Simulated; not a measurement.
All-electron atom: Md IV in [Rn] 5f12 (the NIST ground configuration). Method: scalar-relativistic Kohn-Sham, MS2 meta-GGA, spin-unpolarised, spherical densities, finite nucleus; meta-GGA in the generalised Kohn-Sham scheme; Fermi nuclear charge, rms radius 5.89 fm (estimated from 0.836 A^(1/3) + 0.57 fm); computed with a radial shooting solver on a logarithmic mesh with Libxc functionals.

Normalised radial functions P(r) = r R(r), r in bohr:

r               5s       6s
0.0004967   0.1369   0.0616
0.0007712   0.1789   0.0805
0.001188    0.2271   0.1022
0.001845    0.2792   0.1256
0.002864    0.3233   0.1454
0.004412    0.3364   0.1512
0.00685     0.2814   0.1264
0.01064     0.1131   0.0506
0.01638    -0.1697  -0.0767
0.02544    -0.4521  -0.2034
0.0395     -0.4026  -0.1796
0.06084     0.1925   0.0897
0.09447     0.6958   0.3101
0.1467     -0.1070  -0.0657
0.2259     -0.9778  -0.4183
0.3508      0.4480   0.2983
0.5447      1.6466   0.4462
0.839       0.7414  -0.7503
1.303       0.0790  -1.0137
2.023       0.0015  -0.3603
3.116       0.0000  -0.0395
4.838       0.0000  -0.0008

5s: eigenvalue -486.33 eV, 4 radial nodes at r = 0.0129, 0.0544, 0.142, 0.319 bohr, <r> = 0.557 bohr, 90 % of the charge inside 0.783 bohr. 6s: eigenvalue -91.448 eV, 5 radial nodes at r = 0.0128, 0.0542, 0.140, 0.305, 0.649 bohr, <r> = 1.22 bohr, 90 % of the charge inside 1.73 bohr.

Cost: the calculation behind this took 0.22 s on one thread (processor not recorded).
